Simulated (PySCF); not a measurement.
Isomers of C6H12O2. Computed with PySCF 2.14.0, PBE0-D3(BJ)/def2-SVP geometry optimisation, gas phase. One conformer each; no zero-point energy, no entropy. No frequencies were run at this level. Point groups hold within 0.08 Å.

Question: Order them by energy at this level, lowest first, and give relative energies in kcal/mol.
A. `[CH3:1][CH2:2][C@@H:3]([CH3:4])[CH2:5][C:6](=[O:7])[OH:8]` with C1–C2–C3–C4 64°, C2–C3–C5–C6 71°, C3–C5–C6–O7 8°, C5–C6–O8–H -179°
B. `[CH3:1][O:2][C:3](=[O:4])[C:5]([CH3:6])([CH3:7])[CH3:8]` with C1–O2–C3–O4 -1°
C. `[CH3:1][CH2:2][C@@H:3]([CH3:4])[C:5](=[O:6])[O:7][CH3:8]` with C1–C2–C3–C4 173°, C2–C3–C5–O6 -30°, C3–C5–O7–C8 177°
D. `[CH3:1][C:2](=[O:3])[O:4][C:5]([CH3:6])([CH3:7])[CH3:8]` with C1–C2–O4–C5 -179° (tert-butyl acetate)

Answer: A (0.0), D (4.3), B (8.9), C (9.8).

As drawn, the lowest has an O–H bond, which the highest lacks. Neighbours under 2.5 kcal/mol apart (COC(=O)C(C)(C)C and CC[C@@H](C)C(=O)OC) can change places with a better method, another conformer or zero-point energy.

```tsv
SMILES	E (Eh)	E rel (kcal/mol)	dipole (D)	point group	A, B, C (MHz)
CC[C@@H](C)CC(=O)O	-385.63176	0.0	1.35	C1	3401, 1149, 954.9
CC(=O)OC(C)(C)C	-385.62487	4.3	1.77	–	3324, 1449, 1311
COC(=O)C(C)(C)C	-385.61751	8.9	1.75	near Cs	3167, 1520, 1337
CC[C@@H](C)C(=O)OC	-385.61622	9.8	1.61	C1	2975, 1399, 1140
```

As an exercise, what shares would exp(−E/RT) give at 1000 K from these electronic energies alone (no entropy, no degeneracies)?

RT = 1.987 kcal/mol: CC[C@@H](C)CC(=O)O 88.4 %, CC(=O)OC(C)(C)C 10.0 %, COC(=O)C(C)(C)C 1.0 %, CC[C@@H](C)C(=O)OC 0.7 %.

Time and hardware: 4 timed runs behind this (PBE0-D3(BJ)/def2-SVP geometry optimisation; inputs of 20 atoms) took 61 s to 2.7 min of wall time each, on one thread of AMD EPYC 7R43 or Arm Neoverse V1 (where recorded). Some hosts were shared with other jobs.
